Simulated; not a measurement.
Q: U XXXIII, 60 electrons, occupied as [Kr] 4d10 4f14. Calculated with a radial shooting solver on a logarithmic mesh with Libxc functionals: scalar-relativistic Kohn-Sham, PBE, spin-polarised, spherical densities, finite nucleus; Fermi nuclear charge, rms radius 5.8571 fm. Some entries of the table are withheld. Estimate them.

orbital,occ.,eigenvalue (eV),<1/r> (bohr^-1)
1s,2,(1),122.5
2s,2,(2),28.91
2p,6,-18985.07,24.16
3s,2,-6405.951,10.68
3p,6,-5390.189,9.341
3d,10,-4509.045,8.670
4s,2,-2294.749,4.701
4p,6,-1958.311,4.157
4d,10,(3),3.783
4f,14,-1265.086,3.474
5s,0,-1119.271,2.362
5p,0,(4),2.136

A: 
(1) 1s eigenvalue (eV): -116898.2
(2) 2s eigenvalue (eV): -22637.28
(3) 4d eigenvalue (eV): -1620.443
(4) 5p eigenvalue (eV): -993.4936

Cost: the run behind this took 0.23 s (wall time) on one thread (processor not recorded).
